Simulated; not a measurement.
Harmonic frequencies (cm⁻¹) at PBE0-D4/def2-TZVP from the program: 77, 153, 181, 315, 404, 555, 648, 696, 811, 837, 888, 928, 952, 1068, 1167, 1283, 1390, 1463, 2194, 2247, 2985, 3083, 3832, 3933.

Each molecule was computed in one conformer, which needn't be the lowest.

Which molecule is it?
A. `OCO[SiH3]`
B. `OC(O)[SiH3]`
C. `OC[SiH2]O`
D. `C[SiH](O)O`

C.

Wall-clock times of runs on species here: PBE0-D4/def2-TZVP vibrational analysis (4 runs), 1.9 to 2.7 min each. They ran on 2 threads of Arm Neoverse V1 (where recorded). Some shared hosts; development build.
